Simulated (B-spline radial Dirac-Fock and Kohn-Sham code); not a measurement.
Binding energies of Db⁷¹⁺

System: the Db⁷¹⁺ ion in the configuration [Ar] 3d10 4s2 4p4 (predicted ground configuration); nuclear rms radius 5.9599 fm (A = 268).

The run's input, task.json:

```json
{"items": [{
  "Z": 105,
  "q": 71,
  "cfg": [[1, 0, 2], [2, 0, 2], [2, 1, 6], [3, 0, 2], [3, 1, 6], [3, 2, 10], [4, 0, 2], [4, 1, 4]],
  "A": 268,
  "rrms": 5.9599,
  "do": ["binding"]
}]}
```

Launch: `python xray_run.py task.json out`

The computed values come from a radial B-spline solver: Dirac-Fock energy differences between relaxed states, corrected for Breit and QED terms. Electron correlation is not included. Energies are counted from the vacuum level. Subshells whose hole state is unreliable or did not converge are left out.

All terms are in eV, carry their sign (relaxation lowers the binding energy) and add up to the binding energy; ⟨r⟩ is the mean radius of the orbital in the initial state.

```tsv
subshell	−ε (Koopmans)	relaxation	Breit	QED	binding energy	⟨r⟩ (bohr)
K (1s)	166826.2	-71.70	-773.74	-414.54	165566.2	0.011
L1 (2s)	36872.5	-26.43	-105.63	-75.59	36664.8	0.045
L2 (2p1/2)	35880.8	-32.72	-173.36	-11.93	35662.8	0.036
M1 (3s)	13052.0	-5.58	-24.54	-18.14	13003.7	0.118
M2 (3p1/2)	12607.7	-6.68	-39.44	-3.49	12558.1	0.109
M4 (3d3/2)	10059.2	-6.62	-17.03	0.95	10036.5	0.111
M5 (3d5/2)	9707.5	-5.81	-11.71	0.15	9690.2	0.116
N1 (4s)	6312.3	-0.69	-8.49	-6.16	6296.9	0.235
N2,3 (4p)	5672.7	-0.66	-8.40	-1.21	5662.4	0.258
```

For the deepest level, K (1s), the Breit terms make up -0.467 % of the binding energy, QED -0.250 % and orbital relaxation -0.043 %.

Spin-orbit splittings: 3d 346.4 eV.

Going to the tabulated ground configuration of the next ion removes an electron from N2,3 (4p), computed at 5662.4 eV. NIST lists 5450 ± 60 eV as the ionisation energy of this species (theoretical), -212.40 eV from the computed value. Where a p, d or f shell is open in either ion the computed value averages over both j values and all terms, while the table refers to the lowest levels; that difference holds spin-orbit splitting (largest in heavy or highly charged ions), term energies where several electrons share open shells, and correlation, and it can reach 10 % or more.
